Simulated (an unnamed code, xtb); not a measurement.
**Relative energy of two structures of CHGeO2−**

Structure I is a triplet given by its coordinates and structure II is a singlet given by its coordinates. Both are isolated ions in the gas phase, relaxed with r2SCAN-D4/def2-SVPD.

I (Å):

```yaml
atoms:
  - { symbol: C, position_ang: [-0.9277, -1.0697, -0.7882] }
  - { symbol: Ge, position_ang: [0.2894, 0.5937, -2.8480] }
  - { symbol: O, position_ang: [-1.5579, -1.9723, -0.2455] }
  - { symbol: O, position_ang: [-0.7628, -0.9233, -2.0623] }
  - { symbol: H, position_ang: [-0.4310, -0.2748, -0.1658] }
```

Close contacts (Å): C1–O3 1.23, C1–O4 1.29, Ge2–O4 2.01, C1–H5 1.13.

II (Å):

```yaml
atoms:
  - { symbol: C, position_ang: [-1.3574, -0.3636, -1.2559] }
  - { symbol: Ge, position_ang: [0.0141, -1.5217, -0.3699] }
  - { symbol: O, position_ang: [-2.4511, -0.1389, -1.7555] }
  - { symbol: O, position_ang: [-0.3616, 0.4470, -1.0423] }
  - { symbol: H, position_ang: [0.6514, -1.9801, -1.7806] }
```

Close contacts (Å): C1–Ge2 2.00, C1–O3 1.22, C1–O4 1.30, Ge2–O4 2.11, Ge2–H5 1.61.

**Question.** Which of the two would you expect CCSD(T)/def2-SVPD + ΔMP2/def2-TZVPPD electronic energies to favour?

**Answer.** Structure II; the calculation gives E(II) − E(I) = −5.3 kcal/mol.

The same difference at several levels:

```tsv
level	geometry	E(II) − E(I) (kcal/mol)	departure from the last row (kcal/mol)	job, with rough time for the two
r2SCAN-D4/def2-SVPD	r2SCAN-D4/def2-SVPD	−5.2	+0.2	optimisation, 32 s
HF/def2-SVPD	r2SCAN-D4/def2-SVPD	+21.8	+27.2	part of the CCSD(T) run
MP2/def2-SVPD	r2SCAN-D4/def2-SVPD	−2.2	+3.2	part of the CCSD(T) run
CCSD(T)/def2-SVPD	r2SCAN-D4/def2-SVPD	−1.7	+3.6	single point
CCSD(T)/def2-SVPD + ΔMP2/def2-TZVPPD	r2SCAN-D4/def2-SVPD	−5.3		single point, 24 s
```

HF/def2-SVPD puts the two in the other order. The largest departure from CCSD(T)/def2-SVPD + ΔMP2/def2-TZVPPD is that of HF/def2-SVPD, 27.2 kcal/mol. Levels run at GFN2-xTB geometries aren't shown. The last row adds to CCSD(T) the change of the MP2 difference between the two basis sets, here −3.6 kcal/mol, a large step that makes the value less sure. The triplet state of I needn't be its ground state.

With harmonic frequencies from r2SCAN-D4/def2-SVPD (ideal gas, rigid rotor, one conformer each, 298.15 K, 1 atm): on the last row, ΔE + ΔZPE = −8.0, ΔH = −8.2, ΔG = −7.0 kcal/mol.

The T1 diagnostic of structure II is large, so the coupled-cluster value is less sure. Open shells are spin-unrestricted. The correlated steps freeze 12 core orbitals; the filled d shell of Ge is correlated, in a basis made for valence electrons. ΔG holds the spin degeneracy. Mirror images aren't counted in ΔG. Programs: unnamed code; the last row on 2 threads of AMD EPYC 9B45 (Zen 5) on a shared host.
